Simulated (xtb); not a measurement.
xtb input:

```bash
xtb mol.xyz --gfn 1 --sp --chrg 0 --uhf 0
```
mol.xyz:
```
1

Sr     0.00000000     0.00000000     0.00000000
```

### Question
Predict the final energy.

### Answer
-0.50274 Eh (GFN1-xTB).
